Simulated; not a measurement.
`BN(B)CC=C` + `C=C(O)[SiH3]` → `BOC(=C)[SiH3]` + `BNCC=C`  (ligand exchange at a B–N bond)

Isolated molecules relaxed with PBE0-D4/def2-TZVP; ΔE leaves out vibrations. CBS: MP2 limit from def2 TZ/QZ plus the TZ coupled-cluster correction, frozen cores. DFT in def2-TZVPP. B3LYP here is the variant with VWN-RPA as its local correlation; programs differ in this. One conformer a species, not always the lowest.

| level | ΔE (kcal/mol) | difference from CCSD(T)/CBS |
| --- | --- | --- |
| r2SCAN-D4 | -10.5 | -0.2 |
| ωB97X-V | -10.4 | -0.1 |
| B2PLYP | -11.5 | -1.2 |
| r2SCAN | -10.6 | -0.3 |
| PBE0 | -10.9 | -0.6 |
| B3LYP | -12.2 | -1.9 |
| CCSD/def2-TZVPP | -10.6 | -0.3 |
| SCS-MP2/def2-QZVPP | -10.2 | 0.1 |
| HF/CBS(def2) | -11.2 | -0.9 |
| CCSD/CBS(def2) | -10.4 | -0.1 |
| CCSD(T)/CBS | -10.3 | 0 |

Largest T1 diagnostic among the species: 0.014.

The D4 term adds +1.1 kcal/mol with B3LYP and +0.6 kcal/mol with PBE0; it sums over pairs of atoms, weighted by their polarisabilities, and B3LYP, whose exchange is more repulsive, gets the larger term.

CCSD(T)/CBS has its own doubt, a few kJ/mol and more with outer-core shells, so smaller differences from it don't rank the levels.

Wall-clock times of runs on species here (10 to 15 atoms): PBE0-D4/def2-TZVPP single point (4 runs), 2.7 to 3.3 s each; PBE0-D4/def2-TZVP vibrational analysis (3 runs), 2.1 to 3.9 min each. They ran on 2 to 4 threads of various AMD EPYC and Arm Neoverse processors (where recorded). Some hosts were shared, and the program was a development build.
